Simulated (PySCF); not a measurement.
Screening by computed properties: pick the candidate that meets the target.

Each SMILES stands for a single optimised conformer of the isolated species, non-relativistic unless stated; the electronic structure was computed with PySCF and density fitting.

The conformers computed, where there is a choice (atom-mapped SMILES and torsion angles):
- `[CH2:1]=[C:2]([CH2:3][SiH3:4])[O:5][C:6]([CH3:7])=[O:8]`: C1–C2–C3–Si4 113°, C1–C2–O5–C6 131°, C2–O5–C6–C7 177°
- `[CH3:1][SiH:2]([CH3:3])[CH2:4][C:5](=[O:6])[CH:7]=[O:8]`: C1–Si2–C4–C5 -77°, Si2–C4–C5–O6 90°, C4–C5–C7–O8 22°
- `[O:1]=[C:2]([OH:3])[CH2:4][CH2:5][CH:6]1[CH:7]=[CH:8]1`: O1–C2–C4–C5 -35°, C2–C4–C5–C6 -70°, C4–C5–C6–C7 87°, H–O3–C2–O1 -1°
- `[CH3:1][C:2]([F:3])([F:4])[SiH2:5][SH:6]`: C1–C2–Si5–S6 -65°, H–S6–Si5–C2 -39°
- `[CH2:1]=[CH:2][CH2:3][C@@H:4]1[CH2:5][C:6](=[O:7])[O:8]1`: C1–C2–C3–C4 119°, C2–C3–C4–C5 -73°
- `[CH3:1][CH2:2][O:3][c:4]1[cH:5][cH:6][cH:7][o:8]1`: C1–C2–O3–C4 73°, C2–O3–C4–C5 -169°
- `[CH:1]#[C:2][C@@H:3]1[CH2:4][C@H:5]([CH2:6][Cl:7])[C:8]1=[O:9]`: C4–C5–C6–Cl7 73°
- `[CH2:1]=[CH:2][CH2:3][C@@H:4]1[CH2:5][O:6][C:7]1=[O:8]`: C1–C2–C3–C4 115°, C2–C3–C4–C5 -76°

The conformers of `C1CC1[C@H]1CO[SiH2]O1` and `O=C[C@H]1COCC[SiH2]1` aren't listed.

Task: Wanted: lowest singlet excitation below 5.8 eV (TDDFT CAM-B3LYP/def2-SVPD) and electronic spatial extent ⟨r²⟩ about the centre of nuclear charge above 1350 bohr² (CAM-B3LYP/def2-SVPD), at GFN2-xTB geometries. Which candidate meets both?
A. `F[PH+](F)F`
B. `C=C(C[SiH3])OC(C)=O`
C. `CC(F)(F)[SiH2]S`
D. `O=C(O)CCC1C=C1`
E. `C[SiH](C)CC(=O)C=O`

Result: E. Computed values:
| species | lowest singlet excitation | electronic spatial extent ⟨r²⟩ about the centre of nuclear charge |
| --- | --- | --- |
| C[SiH](C)CC(=O)C=O | 2.90 eV | 1360 bohr² |
| C=C(C[SiH3])OC(C)=O | 5.75 eV | 1332 bohr² |
| O=C(O)CCC1C=C1 | 5.91 eV | 1022 bohr² |
| CC(F)(F)[SiH2]S | 6.23 eV | 970 bohr² |
| F[PH+](F)F | 11.10 eV | 261 bohr² |

Task: Wanted: HOMO–LUMO gap between 9 eV and 10.2 eV (CAM-B3LYP/def2-SVPD) and dipole moment below 1.4 D (CAM-B3LYP/def2-SVPD), at GFN2-xTB geometries. Which candidate meets both?
A. `C=C(C[SiH3])OC(C)=O`
B. `O=C(O)CCC1C=C1`
C. `CCOC1=CC=CO1`
D. `C([SiH](C)C)C(C=O)=O`
E. `C#C[C@@H]1C[C@H](CCl)C1=O`
F. `O=C1C[C@H](O1)CC=C`
G. `C=CC[C@@H]1COC1=O`

Result: B. Computed values:
| species | HOMO–LUMO gap | dipole moment |
| --- | --- | --- |
| C([SiH](C)C)C(C=O)=O | 7.36 eV | 2.04 D |
| CCOC1=CC=CO1 | 8.46 eV | 1.12 D |
| C#C[C@@H]1C[C@H](CCl)C1=O | 8.59 eV | 1.85 D |
| C=C(C[SiH3])OC(C)=O | 9.26 eV | 1.55 D |
| O=C(O)CCC1C=C1 | 9.61 eV | 1.29 D |
| C=CC[C@@H]1COC1=O | 10.13 eV | 4.40 D |
| O=C1C[C@H](O1)CC=C | 10.25 eV | 4.64 D |

Task: Wanted: HOMO energy between -9.1 eV and -8.6 eV (CAM-B3LYP/def2-SVPD) and smallest rotational constant below 1 GHz (GFN2-xTB), at GFN2-xTB geometries. Which candidate meets both?
A. `C=C(C[SiH3])OC(C)=O`
B. `C=CC[C@@H]1COC1=O`
C. `C[SiH](C)CC(=O)C=O`
D. `[SiH2](C(C)(F)F)S`

Result: C. Computed values:
```csv
species,HOMO energy,smallest rotational constant
C=CC[C@@H]1COC1=O,-9.26 eV,1.049 GHz
[SiH2](C(C)(F)F)S,-9.02 eV,1.270 GHz
C[SiH](C)CC(=O)C=O,-8.77 eV,0.903 GHz
C=C(C[SiH3])OC(C)=O,-8.53 eV,0.973 GHz
```

Task: Wanted: static isotropic polarisability between 80 au and 90 au (CAM-B3LYP/def2-SVPD) and lowest triplet excitation (Tamm–Dancoff) below 4.4 eV (TDA CAM-B3LYP/def2-SVPD), at GFN2-xTB geometries. Which candidate meets both?
A. `O=C(O)CCC1C=C1`
B. `C1C([C@H]2CO[SiH2]O2)C1`
C. `C=C(C[SiH3])OC(C)=O`
D. `O1C(=O)C[C@H]1CC=C`
E. `O=C[C@H]1COCC[SiH2]1`
F. `C[SiH](C)CC(=O)C=O`
G. `F[PH+](F)F`

Result: E. Computed values:
```
                species  static isotropic polarisability  lowest triplet excitation (Tamm–Dancoff)
             F[PH+](F)F                          20.1 au                                  10.40 eV
         O=C(O)CCC1C=C1                          73.0 au                                   4.10 eV
     O1C(=O)C[C@H]1CC=C                          74.8 au                                   4.49 eV
C1C([C@H]2CO[SiH2]O2)C1                          82.6 au                                   6.82 eV
   O=C[C@H]1COCC[SiH2]1                          88.2 au                                   3.61 eV
     C[SiH](C)CC(=O)C=O                          90.9 au                                   2.35 eV
    C=C(C[SiH3])OC(C)=O                          94.1 au                                   4.23 eV
```

Time and hardware: 11 timed runs behind this (TDDFT CAM-B3LYP/def2-SVPD; inputs of 5 to 18 atoms) took 18 s to 3 min of wall time each (median 67 s), on one thread of various Arm Neoverse and Intel Xeon processors (where recorded). Some hosts were shared with other jobs.
